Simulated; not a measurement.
All-electron atom: Fr36+ in [Kr] 4d10 4f5. Method: non-relativistic Kohn-Sham, PBE, spin-polarised, spherical densities, point nucleus; open shells are filled with parallel spins first (spin-orbit coupling, left out, can overturn this in heavy ions); relativity is left out, which matters for an element this heavy; computed with a radial shooting solver on a logarithmic mesh with Libxc functionals.

Unscreened Slater integrals over Kohn-Sham orbitals (cm^-1). They are taken over the spin-up orbitals. Empty in this configuration: 5s.

F0(4f,4f): 590190
F2(4f,4f): 314500
F4(4f,4f): 205720
F6(4f,4f): 150670
F0(4f,4d): 560660
F2(4f,4d): 279840
F4(4f,4d): 181620
G1(4f,4d): 287090
G3(4f,4d): 197960
G5(4f,4d): 145410
F0(4f,4p): 552230
F2(4f,4p): 276150
G2(4f,4p): 212010
G4(4f,4p): 156900
F0(4f,4s): 550190
G3(4f,4s): 176490
F0(4f,5s): 360900
G3(4f,5s): 32575
F0(4d,4d): 544130
F2(4d,4d): 278840
F4(4d,4d): 189630
F0(4d,4p): 536420
F2(4d,4p): 276080
G1(4d,4p): 337910
G3(4d,4p): 217740
F0(4d,4s): 534290
G2(4d,4s): 258580
F0(4d,5s): 356200
G2(4d,5s): 36051
F0(4p,4p): 530660
F2(4p,4p): 278400
F0(4p,4s): 528670
G1(4p,4s): 357630
F0(4p,5s): 354420
G1(4p,5s): 35072
F0(4s,4s): 527010
F0(4s,5s): 353840
G0(4s,5s): 25720
F0(5s,5s): 295590

Derived for the open shells (J is the average intra-shell exchange parameter used in DFT+U). 4f: F4/F2 = 0.654, F6/F2 = 0.479, J = (286 F2 + 195 F4 + 250 F6)/6435 = 26070 cm^-1.

Cost: the run behind this took 0.15 s (wall time) on one thread (processor not recorded).
